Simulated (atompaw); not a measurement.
# Building the PAW (atompaw) potential for mendelevium (Md) (PBE, scalar-relativistic).

| Quantity | Value |
| --- | --- |
| Element | mendelevium |
| Generator | atompaw 4.2.0.5 |
| Type | PAW |
| Functional | PBE |
| Relativity | scalar-relativistic |
| Frozen core | [Xe] 4f14 5d10 |
| Valence charge | 23 |
| Reference configuration | 5f13 6s2 6p6 6d0 7s1.5 7p0 (charge +0.5) |
| Partial waves | 6s (bound): rc 2.05 bohr; 7s (bound): rc 2.15 bohr; 6p (bound): rc 2.35 bohr; 7p (bound, empty): rc 2.65 bohr; 6d (bound, empty): rc 2.65 bohr; 6d channel at 0.15 Ry: rc 2.65 bohr; 5f (bound): rc 1.35 bohr; 5f channel at 0.4 Ry: rc 1.35 bohr |
| Local potential | bessel scheme, radius 2.05 bohr |
| Core correction | smooth core density matched at 2.50 bohr |
| Augmentation charge | sinc compensation charge, radius 2.60 bohr; PAW radius 2.65 bohr; waves and projectors: custom polynom gramschmidtortho |

All-electron outer shells of the reference configuration (PBE, scalar-relativistic, ld1.x):

```
shell  level (eV)  outermost node (bohr)  outermost maximum (bohr)
   5p     -295.46                   0.35                      0.60
   5d     -144.80                   0.37                      0.67
   6s      -65.34                   0.65                      1.12
   6p      -28.58                   0.75                      1.38
   5f       -8.69                   0.36                      0.81
   7s       -6.78                   1.47                      3.07
   6d       -3.05                   0.89                      2.30
   7p       -2.86                   1.95                      4.58
```

Q: Does the generator finish with these settings?

A: Yes, a potential is produced.

Q: Estimate the cutoffs (Ry, on a coarse ladder) from which the occupation-weighted sum of valence levels, in a spherical-Bessel basis at the reference potential, stays within 10 and 1 mRy of its value at 400 Ry.

A: 120 Ry and 230 Ry.

Q: What does a ghost test show?

A: No extra level below or beside the all-electron valence levels (s, p, d, f tested).

Q: Is the overlap operator S = 1 + Σ q|β⟩⟨β| positive definite (Bessel basis up to 400 Ry)?

A: Yes: its lowest eigenvalue is 0.51 (s channel).

Q: Which valence shell sets the plane-wave cutoff?

A: 5f: its level needs 110 Ry to come within 1 mRy, against 18 Ry for 6s.

Cost: the atompaw run behind this took 10 s of wall time on one thread (processor not recorded).
